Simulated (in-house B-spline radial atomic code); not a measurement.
Whole-atom quantities along the 24-electron series, configuration [Ar] 3d6. Breit and QED terms are first order and not part of the total energy; the density at the nucleus is averaged over the nuclear charge. Computed with a B-spline radial code for spherical atoms: Dirac-Hartree-Fock, average of the configuration, finite nuclei.

For ions that NIST doesn't list, the configuration is carried over from the isoelectronic series.

```
  ion    Z  E/Z² (Eh)  Σ<r²> (bohr²)  n(0)/Z³ (bohr⁻³)  Lamb diamagnetic shielding (ppm)  repulsion over attraction  Breit energy (eV)  vacuum polarisation (eV)  Dirac less non-relativistic energy (Eh)
Sg82+  106    -2.9237        0.23185            14.359                           13829.4                   0.039416            1475.14                   -524.91                                 -4579.51
Bh83+  107          ?              ?                 ?                                 ?                          ?                  ?                         ?                                        ?
Hs84+  108          ?              ?                 ?                                 ?                          ?                  ?                         ?                                        ?
Mt85+  109    -2.9674         0.2149             17.03                           14680.4                   0.037687            1639.79                   -638.32                                 -5280.12
Ds86+  110    -2.9826        0.20959             18.01                           14981.7                   0.037119            1698.42                   -681.53                                 -5534.78
Rg87+  111    -2.9983        0.20444            19.149                           15294.6                   0.036552            1759.19                   -728.47                                  -5801.9
Cn88+  112    -3.0143        0.19943            20.315                           15617.3                   0.035988            1822.03                   -778.58                                 -6080.72
Fl90+  114    -3.0475        0.18985            22.934                           16298.1                   0.034869             1954.6                   -890.58                                 -6677.67
Mc91+  115    -3.0649        0.18527            24.455                           16658.6                    0.03431            2024.63                   -953.53                                  -6997.7
Lv92+  116    -3.0826        0.18081            26.014                           17031.6                   0.033756            2097.18                  -1020.83                                  -7331.9
Ts93+  117          ?              ?                 ?                                 ?                          ?                  ?                         ?                                        ?
Og94+  118    -3.1198        0.17227            29.626                           17824.8                   0.032649            2250.89                  -1172.64                                 -8049.51
```

Q: Fill in the row of Bh83+.

A: E/Z² (Eh): -2.938; Σ<r²> (bohr²): 0.22603; n(0)/Z³ (bohr⁻³): 15.213; Lamb diamagnetic shielding (ppm): 14104.7; repulsion over attraction: 0.038835; Breit energy (eV): 1528.24; vacuum polarisation (eV): -560.23; Dirac less non-relativistic energy (Eh): -4803.

Q: Fill in the row of Hs84+.

A: E/Z² (Eh): -2.9526; Σ<r²> (bohr²): 0.22038; n(0)/Z³ (bohr⁻³): 16.159; Lamb diamagnetic shielding (ppm): 14389; repulsion over attraction: 0.038257; Breit energy (eV): 1583.16; vacuum polarisation (eV): -598.28; Dirac less non-relativistic energy (Eh): -5036.89.

Q: Fill in the row of Ts93+.

A: E/Z² (Eh): -3.1009; Σ<r²> (bohr²): 0.17648; n(0)/Z³ (bohr⁻³): 27.751; Lamb diamagnetic shielding (ppm): 17420.2; repulsion over attraction: 0.033202; Breit energy (eV): 2172.57; vacuum polarisation (eV): -1093.83; Dirac less non-relativistic energy (Eh): -7682.4.

Q: With what power of Z does the column «Breit energy (eV)» change over this range?

A: A fit of the logarithm of its size against log Z from Z = 106 to 118 has slope 3.94.

Timing: 24 timed runs behind this needed 0.03 to 0.89 s of wall time each (median 0.18 s), on one thread (processor not recorded).
